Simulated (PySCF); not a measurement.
**From a computed spectrum to the compound**

A species of 7 atoms with charge 2 has these harmonic modes (PBE0, small Gaussian bases with core potentials, PySCF 2.14.0):

```csv
cm⁻¹,km/mol,symmetry
103,0.0,a2
179,5.5,b1
332,9.1,a1
349,9.4,b2
388,1.1,a1
422,3.1,b2
482,59.2,b1
554,20.8,b2
612,65.6,a1
770,0.0,a2
850,130.5,b2
852,510.0,a1
978,126.8,a1
2072,88.2,b2
2079,344.0,a1
```

Question: Which species is it, and in which structure?

Answer: [Ce(ox)]2+ (singlet):
```xyz
7

Ce    0.0000    0.0000   -1.0598
O     1.2219    0.0000    0.4656
O    -1.2219    0.0000    0.4656
C     0.7822    0.0000    1.8633
C    -0.7822    0.0000    1.8633
O     1.4942    0.0000    2.7717
O    -1.4942    0.0000    2.7717
```
Ideal gas at 298.15 K and 1 bar: S = 344.1 J/(mol K), Cp = 98.6 J/(mol K), H − H(0 K) = 19.1 kJ/mol (rigid rotor, harmonic modes, spin degeneracy alone). 
 This is one of several that fit.

Timing: the PySCF run behind this (7 atoms in its input) took 1.7 min (wall time) on 2 threads of Arm Neoverse V1. The host was shared, so the time is rough.
